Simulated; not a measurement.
# Reading a saddle point

A first-order saddle point of CH6AlBrO, singlet, PBE0-D4/def2-TZVP, with one imaginary mode of 164i cm⁻¹:

```xyz
10
angstrom
Al -0.2589 -0.2862 -0.3429
Br 0.1216 2.5264 -0.8591
C 0.7424 -0.5385 1.2945
O -1.9342 -0.5463 -0.3827
H 0.4784 1.3090 -1.6400
H 0.4955 -0.2040 -1.7869
H 1.7046 -0.0222 1.2622
H 0.1811 -0.1635 2.1542
H 0.9405 -1.6004 1.4694
H -2.4712 -0.4742 -1.1687
```

Basis: def2-TZVPP and def2-QZVPP; cores frozen in the correlated methods. Filled d shells of the heavier atoms are correlated. The def2 sets are not built for correlating such inner shells, so the correlated values are less sure here. Extrapolation: Hartree–Fock as exp(−7.88 √X), correlation as X^−2.97.

(1) Which contacts change along the imaginary mode, and what lies on either side? (A judgement: the text doesn't fix the answer.)

(2) Which side is lower, and how far does the saddle lie above each? (To be estimated.)

No T1 diagnostic of these runs exceeds 0.010.

Results:

(1) By the calculation: The step is CH₄AlBrO ([CH3][Al]([OH])[Br]) + H₂ → CH₅AlO ([CH3][AlH][OH]) + HBr (still joined by a long Al–Br bond), with the molecules in contact on both sides. Shortening one way: Al1–H6, Br2–H5; lengthening the same way: Al1–Br2, H5–H6.
```csv
pair,one side (Å),saddle (Å),other side (Å)
Al1–H6,2.48,1.63,1.60
Br2–H5,3.23,1.49,1.42
Al1–Br2,2.27,2.88,2.93
H5–H6,0.75,1.52,2.93
```

(2) The calculation gives: The side with Al1–Br2, H5–H6 short is lower by 142.0 kJ/mol; the saddle lies 157.2 kJ/mol above it and 15.2 kJ/mol above the other (CCSD(T) at an estimated basis limit (MP2 extrapolated from triple and quadruple zeta, plus CCSD(T) − MP2 in triple zeta); electronic energies).

Labels in which every atom is bracketed show which atoms are joined, not bond orders.

For scale, one of the runs: CCSD(T)/def2-TZVPP, 236 basis functions, launched by `dft run in.yaml --threads 8 --pin off --events-out ev --progress --plain --max-ram 19148MiB`. Time: 85 s of wall clock on 8 CPU threads of an Arm Neoverse V1; the host was shared. Peak host memory: 4.3 GiB.
